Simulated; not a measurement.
`C[O][Zr]([NH2])([NH2])[NH2]`. Charge 0, multiplicity 1. Zr: def2 effective core potential.

```xyz
15

C     1.709    2.133   -0.260
O     0.846    1.057   -0.131
Zr   -0.354   -0.441    0.053
N    -1.717   -0.133    1.552
N     0.660   -2.166    0.496
N    -1.406   -0.776   -1.672
H     1.682    2.764    0.637
H     1.432    2.754   -1.120
H     2.740    1.792   -0.405
H    -1.950   -0.807    2.268
H    -2.167    0.743    1.777
H     1.464   -2.246    1.104
H     0.517   -3.055    0.037
H    -2.403   -0.934   -1.720
H    -1.051   -0.685   -2.615
```

Task: List the harmonic frequencies (cm⁻¹, unscaled) at PBE0-D4/def2-TZVP. (Best estimate.)

Result: Computed: 40, 58, 59, 113, 114, 151, 167, 168, 259, 259, 336, 440, 455, 455, 461, 491, 491, 535, 629, 629, 631, 1180, 1180, 1230, 1477, 1491, 1491, 1538, 1538, 1540, 3002, 3067, 3068, 3560, 3560, 3562, 3654, 3654, 3654.

Task: Is this a minimum?

Result: Yes, all 39 modes are real.

Task: Give the ideal-gas thermochemistry at 298.15 K and 1 bar (rigid rotor, harmonic oscillator; point group C3, symmetry number 3).

Result: Zero-point energy 301.4 kJ/mol; H(298) − E = 335.8 kJ/mol; entropy 447.5 J/(mol·K), of which translation 172.9, rotation 110.0, vibration 164.5; G(298) − E = 202.4 kJ/mol. Modes under 100 cm⁻¹ are hindered rotations or soft bends, so the harmonic entropy is rough.

Wall times of runs on this molecule (15 atoms): PBE0-D4/def2-TZVP relaxation, 3.6 min; PBE0-D4/def2-TZVP vibrational analysis, 5.7 min. They ran on 4 threads of Arm Neoverse V2. The hosts were shared, so the times are rough. The program was a development build.
